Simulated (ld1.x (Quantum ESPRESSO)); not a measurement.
# Logarithmic derivatives: Fr, PAW

- Element: francium (Fr)
- Generator: ld1.x (Quantum ESPRESSO) 7.5
- Type: PAW
- Functional: LDA (PZ)
- Relativity: fully relativistic
- Frozen core: [Xe] 4f14 5d10
- Valence charge: 9
- Reference configuration: 6s2 6p6 6d0 7s1 7p0
- Partial waves: 6s (bound): rcut 2.80, rcutus 3.30 bohr; 7s (bound): rcut 2.80, rcutus 3.30 bohr; 6p (bound): rcut 3.20, rcutus 3.75 bohr; 7p (bound, empty): rcut 3.20, rcutus 3.75 bohr; 6d (bound, empty): rcut 3.70, rcutus 4.50 bohr; 6d channel at 3.55 Ry: rcut 3.70, rcutus 4.50 bohr
- Local potential: all-electron potential smoothed inside 4.05 bohr (lloc = -1)
- Core correction: Bessel-smoothed model core, default radius (core density twice the valence density)
- Augmentation charge: PSQ, inside the norm-conserving radii

Open shells are filled in proportion to 2j + 1 (rel_dist='average').

The phase is arctan(r·u′/u) with u = r·R(r), unwrapped; energies in Ry, scanned from -4 to 5 Ry. A pole is an energy at which the radial function vanishes at the test radius. The pseudo phase is shifted by a multiple of π to meet the all-electron one at the reference energy, and phase errors are pseudo minus all-electron; the curves can meet again beyond the range given. Levels narrower than the energy grid can be missing from the lists of poles.

| channel | radius (bohr) | reference energy (Ry) | poles, all-electron | poles, pseudo | unbroken range about the reference energy with phases within 0.05 rad | phase error 1 Ry above the reference energy (rad) |
| --- | --- | --- | --- | --- | --- | --- |
| p1/2 | 4.91 | -0.06 | -1.14, 0.90, 3.68 | -1.14, 0.85, 2.79 | below 1.2 | -0.020 |
| p3/2 | 4.91 | -0.04 | -0.79, 1.17, 4.08 | -0.79, 1.05, 2.73 | below 1.2 | -0.024 |
| d3/2 | 4.91 | -0.03 | 0.30, 2.23 | 0.32, 2.33 | below 0.7 | +0.281 |
| d5/2 | 4.91 | -0.02 | 0.34, 2.31 | 0.35, 2.35 | below 0.9 | +0.105 |

The ghost test of this file was not conclusive.

Phases in the d5/2 channel:

```
E (Ry)  all-electron  pseudo
 -4.00         1.468   1.468
 -3.52         1.461   1.461
 -3.04         1.453   1.453
 -2.56         1.442   1.442
 -2.08         1.428   1.428
 -1.60         1.407   1.407
 -1.12         1.372   1.373
 -0.64         1.299   1.300
 -0.16         0.896   0.897
  0.32        -1.555  -1.549
  0.80        -1.877  -1.843
  1.28        -3.967  -3.656
  1.76        -4.587  -4.563
  2.24        -4.702  -4.693
  2.72        -4.777  -4.772
  3.20        -4.890  -4.888
  3.68        -5.707  -5.703
  4.16        -7.623  -7.617
  4.64        -7.771  -7.768
```

Run time: the run behind this took 3.1 s of wall time on one thread (processor not recorded).
